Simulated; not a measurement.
Values are calculated unless marked as measured or tabulated.
Species: Cs. Configuration: [Kr] 4d10 5s1 5p6 6s1 5d1 (not the ground configuration). Code: a radial shooting solver on a logarithmic mesh with Libxc functionals. Model: Dirac Kohn-Sham, exchange-only PBE, spin-unpolarised, spherical densities, point nucleus; open shells fill j = l - 1/2 first.

Spin-orbit splittings of the eigenvalues, e(l+1/2) - e(l-1/2), with zeta = 2 splitting/(2l+1) and mean radii in bohr:

shell  occ.  splitting (eV)  zeta (eV)  <r> j=l-1/2  <r> j=l+1/2
2p        6           352.3      234.9      0.09403      0.09992
3p        6           67.51      45.01       0.2887       0.3005
3d       10           14.33      5.734       0.2714       0.2751
4p        6           13.79      9.196       0.7204       0.7479
4d       10           2.293     0.9173       0.8293       0.8396
5p        6           1.768      1.179        1.966        2.055
5d        1         0.07955    0.03182        4.320        4.479

Run time: the run behind this needed 0.16 s (wall time) on one thread of Arm Neoverse V2. The host was shared with other jobs.
